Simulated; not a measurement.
Reactions of `CO[SiH](N)[SiH3]`.

Program: an electronic-structure code. Geometries: PBE0-D4/def2-TZVP. ΔE: electronic, gas phase. CCSD(T)/CBS adds triple-zeta CCSD(T) − MP2 to the extrapolated MP2 energy (def2 sets, frozen cores). This one scheme is used for every species. Functionals use def2-TZVPP. One conformer a species, not always the lowest.

```csv
reaction,CCSD(T)/CBS(def2) (kJ/mol)
`CO[SiH](N)[SiH3]` → `NC([SiH3])[SiH2]O`,59
`CO[SiH](N)[SiH3]` → `CN([SiH3])[SiH2]O`,?
`CO[SiH](N)[SiH3]` → `C[SiH2]N[SiH2]O`,?
`CO[SiH](N)[SiH3]` + `BO` → `BO[SiH](N)[SiH3]` + CH₃OH,5
`CO[SiH](N)[SiH3]` + `C[SiH2][SiH](O)O` → `O[SiH](O)[SiH2][SiH3]` + `CO[SiH](C)N`,-29
`CO[SiH](N)[SiH3]` + `B[SiH2]N` → `B[SiH2]N[SiH3]` + `CO[SiH2]N`,?
`CO[SiH](N)[SiH3]` + `CNCS` → `CN[SiH](N)[SiH3]` + `COCS`,47
`CO[SiH](N)[SiH3]` → `N[SiH2][SiH3]` + `C=O`,214
`CO[SiH](N)[SiH3]` + `[SH][Al]([SH])[SH]` → `CO[SiH]([SiH3])S` + `[NH2][Al]([SH])[SH]`,11
`CO[SiH](N)[SiH3]` + H₂O → `CO[SiH](N)O` + SiH₄,-123
```

Q: Fill in the missing values. (An estimate is asked.)

A: the program gave: `CO[SiH](N)[SiH3]` → `CN([SiH3])[SiH2]O`: -74.5 kJ/mol; `CO[SiH](N)[SiH3]` → `C[SiH2]N[SiH2]O`: -164.6 kJ/mol; `CO[SiH](N)[SiH3]` + `B[SiH2]N` → `B[SiH2]N[SiH3]` + `CO[SiH2]N`: -62.6 kJ/mol.

Largest T1 diagnostic: 0.015, for `C=O`.

Wall times of runs on species here: PBE0-D4/def2-TZVP vibrational analysis (12 runs), 0.8 s to 10 min each. They ran on 2 to 4 threads of various AMD EPYC, Arm Neoverse and Intel Xeon processors (where recorded). Some shared hosts; development build.
